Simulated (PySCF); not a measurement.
C2H7N2, SMILES [NH]CCN (connectivity only; charge and spin as stated), charge -1, multiplicity 1. Geometry: PBE0-D3(BJ)/def2-SVPD. The spin state was assumed, not searched. The isomer is the one that the SMILES or the coordinates give; other isomers of the formula were not compared. Other conformers were not sampled.

Method: PBE0-D3(BJ)/def2-SVPD in PySCF.

Harmonic wavenumbers (cm⁻¹): 149, 191, 290, 352, 488, 773, 841, 923, 1026, 1064, 1134, 1161, 1192, 1270, 1310, 1323, 1342, 1415, 1477, 1601, 2479, 2898, 2962, 3063, 3421, 3489, 3592. Rotational constants (GHz): 28.55, 3.945, 3.691; symmetry number 1.

**Question.** Work out the zero-point energy and the ideal-gas rigid-rotor harmonic-oscillator thermochemistry at 298.15 K and 1 atm.

**Answer.** ZPE = ½ Σ hcν = ½ × 41227 cm⁻¹ = 58.94 kcal/mol. H − E(el) = 62.96 kcal/mol. Entropy in cal/(mol K): translation 38.15, rotation 24.16, vibration 9.20, total 71.51. G − E(el) = 41.63 kcal/mol. Cp = 20.16 cal/(mol K). Modes under 150 cm⁻¹ make the vibrational entropy uncertain.
